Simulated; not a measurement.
Reactions of `N[SiH2][O][SnH3]`.

Calculated with an electronic-structure code (gas phase, PBE0-D4/def2-TZVP geometries, no zero-point term in ΔE). CCSD(T)/CBS is the MP2 limit (def2-TZVPP, def2-QZVPP) plus CCSD(T) − MP2 in def2-TZVPP, frozen cores. This one scheme is used for every species, atoms too. DFT in def2-TZVPP. Open shells (•) are unrestricted, without spin–orbit coupling. Spin–orbit coupling would lower the free atoms: a little for O, Si; strongly for Sn. def2 core potentials past Kr. For Ge, Sn outer-core shells are correlated without core-valence functions, so the limit isn't a true one: a few kJ/mol of doubt a bond, and 10 to 20 or more in all where bonds break to atoms. Scalar relativity is left out up to krypton. Each species was taken in one conformer, which may not be the lowest.

```json
{"reaction": "`N[SiH2][O][SnH3]` + `N[Si](O)(F)F` → `N[SiH2]O[Si](N)(F)F` + `[OH][SnH3]`", "B2PLYP (kcal/mol)": "0.3", "HF/CBS(def2) (kcal/mol)": "0.0", "PBE0-D4 (kcal/mol)": "0.0"}
{"reaction": "`N[SiH2][O][SnH3]` + `N[SiH2]S` → `N[SiH2]S[SiH2]N` + `[OH][SnH3]`", "B2PLYP (kcal/mol)": "12.8", "HF/CBS(def2) (kcal/mol)": "18.1", "PBE0-D4 (kcal/mol)": "8.9"}
{"reaction": "`N[SiH2][O][SnH3]` + `C=N` → `C=N[SiH2]N` + `[OH][SnH3]`", "B2PLYP (kcal/mol)": "19.1", "HF/CBS(def2) (kcal/mol)": "21.0", "PBE0-D4 (kcal/mol)": "18.6"}
{"reaction": "`N[SiH2][O][SnH3]` + SiH₄ → `[SiH3][SiH2][O][SnH3]` + NH₃", "B2PLYP (kcal/mol)": "18.3", "HF/CBS(def2) (kcal/mol)": "20.6", "PBE0-D4 (kcal/mol)": "14.7"}
{"reaction": "`N[SiH2][O][SnH3]` → `N[SiH2][O]`• + `[SnH3]`•", "B2PLYP (kcal/mol)": "95.8", "HF/CBS(def2) (kcal/mol)": "67.0", "PBE0-D4 (kcal/mol)": "93.9"}
{"reaction": "`N[SiH2][O][SnH3]` + `[NH2][GeH2][OH]` → `N[SiH2][O][GeH2][NH2]` + `[OH][SnH3]`", "B2PLYP (kcal/mol)": "-1.0", "HF/CBS(def2) (kcal/mol)": "-0.3", "PBE0-D4 (kcal/mol)": "-1.0"}
{"reaction": "`N[SiH2][O][SnH3]` + H₂ → `[SiH3][O][SnH3]` + NH₃", "B2PLYP (kcal/mol)": "10.7", "HF/CBS(def2) (kcal/mol)": "7.1", "PBE0-D4 (kcal/mol)": "11.1"}
{"reaction": "`N[SiH2][O][SnH3]` + HCl → `Cl[SiH2][O][SnH3]` + NH₃", "B2PLYP (kcal/mol)": "-12.1", "HF/CBS(def2) (kcal/mol)": "-13.2", "PBE0-D4 (kcal/mol)": "-12.5"}
{"reaction": "`N[SiH2][O][SnH3]` + `OBF` → `N[SiH2]OBF` + `[OH][SnH3]`", "B2PLYP (kcal/mol)": "4.8", "HF/CBS(def2) (kcal/mol)": "4.1", "PBE0-D4 (kcal/mol)": "5.6"}
{"reaction": "`N[SiH2][O][SnH3]` → 7 H• + N• + O• + Si• + Sn•", "B2PLYP (kcal/mol)": "805.4", "HF/CBS(def2) (kcal/mol)": "577.2", "PBE0-D4 (kcal/mol)": "802.8"}
```

Q: Give the CCSD(T)/CBS values in the same order. (Best estimate.)

A: Computed: 0.8, 12.1, 20.4, 17.6, 103.9, -0.4, 12.0, -12.1, 5.9, 824.1 kcal/mol.

Largest T1 diagnostic: 0.018, for `N[SiH2][O]`•.

Wall times of runs on species here (2 to 13 atoms): PBE0-D4/def2-TZVPP single point (21 runs), 0.05 to 6 s each on 2 to 4 threads, plus one NVIDIA H100 GPU for 3 of the runs; CCSD(T)/def2-QZVPP single point (9 runs), 0.15 s to 1.9 min each on 2 to 4 threads, plus one NVIDIA H100 GPU for one of the runs; MP2/def2-QZVPP single point (12 runs), 4.7 to 29 s each on 2 to 4 threads, plus one NVIDIA H100 GPU for 3 of the runs; PBE0-D4/def2-TZVP vibrational analysis (14 runs), 0.15 s to 2.3 min each on 2 to 4 threads. They ran on various AMD EPYC, Arm Neoverse and Intel Xeon processors (where recorded). Some hosts and some GPUs were shared, so the times are rough. The program was a development build.
